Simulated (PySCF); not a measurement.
**Calculated NMR data**

Theoretical values (PySCF 2.14.0 with density-fitted response routines): NMR shieldings at PBE0/pcSseg-1/GIAO, GFN2-xTB structure. In vacuum, averaged over atoms made equivalent by symmetry, fast rotation or ring inversion, no relativistic terms, one computed conformer.

Scale: TMS for ¹H (σ = 31.72 ppm), ¹³C (σ = 186.93 ppm) (reference shieldings calculated alike). Splittings of carbon signals by F and P are missing where no couplings were computed. Where no couplings were computed, multiplicities follow the n + 1 count of equivalent neighbours, and m marks all less simple cases (inequivalent or close neighbours, rings, F or P nearby). Shifts are as computed. Against solution values, carbons near 30 ppm lie about +3 ppm off and those near 130 ppm about +5 ppm. Of 1211 compounds with measured shifts, 218 miss one by over three times the rms of a fit or turn the order of signals round; such compounds aren't used in these exercises. OH and NH positions are gas-phase values without hydrogen bonding to other molecules.

Compound 1 (C2H10O4Si3). ¹H NMR (500 MHz, computed): δ 5.05 (s, 2H), 5.03 (s, 2H), 4.82 (s, 3H), 3.91 (s, 3H). ¹³C{¹H} NMR (computed): δ 190.3, 50.3. Structure: `CO[SiH2]O[SiH2]C(=O)O[SiH3]`.

Compound 2 (C6H7O3P). ¹H NMR (500 MHz, computed): δ 7.86 (m, 1H), 7.57 (m, 1H), 6.82 (m, 1H), 6.74 (m, 1H), 6.59 (m, 1H), 6.42 (m, 1H), 2.83 (br s, 1H). ¹³C{¹H} NMR (computed): δ 153.3 (CH), 148.5 (CH), 141.2 (CH), 139.0 (CH2), 126.9 (C), 117.4 (CH). Structure: `InChI=1S/C6H7O3P/c1-2-10(7,8)6-3-4-9-5-6/h2-5H,1H2,(H,7,8)`.

Timing: of two timed runs behind this (PBE0/pcSseg-1 NMR shielding; inputs of 17 to 19 atoms), the shorter took 96 s of wall time and the longer 2.8 min, on one thread of Intel Xeon at 2.5 GHz (where recorded). Some hosts were shared with other jobs.
